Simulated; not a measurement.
Q: Species: Sg. Configuration: [Rn] 5f14 6d4.5 7s1.5 (fractional occupations, a model configuration). All-electron calculation, scalar-relativistic Kohn-Sham, SCAN, spin-unpolarised, spherical densities, finite nucleus; meta-GGA in the generalised Kohn-Sham scheme; Fermi nuclear charge, rms radius 5.97 fm (estimated from 0.836 A^(1/3) + 0.57 fm). Program: a radial shooting solver on a logarithmic mesh with Libxc functionals. Some entries of the table are withheld. Estimate them.

orbital,occ.,eigenvalue (eV),r(max) (bohr),<r> (bohr)
1s,2,-165862.6,0.006074,0.01087
2s,2,(1),0.03811,0.04556
2p,6,-25652.75,0.03431,0.04465
3s,2,-8695.691,0.1093,0.1183
3p,6,-6734.124,0.1160,0.1262
3d,10,-5395.341,0.09583,0.1160
4s,2,-2407.838,0.2424,0.2530
4p,6,-1770.203,0.2664,0.2793
4d,10,-1257.649,0.2690,0.2885
4f,14,-761.3488,0.2285,0.2763
5s,2,-583.7802,0.4878,0.5069
5p,6,-376.4342,0.5522,0.5789
5d,10,-194.9069,0.6098,0.6600
6s,2,-88.8324,1.002,1.089
6p,6,-39.6450,(2),1.389
5f,14,-28.9499,(3),0.8623
7s,1.5,-7.0453,2.516,2.963
6d,4.5,-3.5005,1.738,2.360

A: 
(1) 2s eigenvalue (eV): -32919.33
(2) 6p r(max) (bohr): 1.222
(3) 5f r(max) (bohr): 0.7015

Timing: the run behind this took 0.19 s of wall time on one thread (processor not recorded).
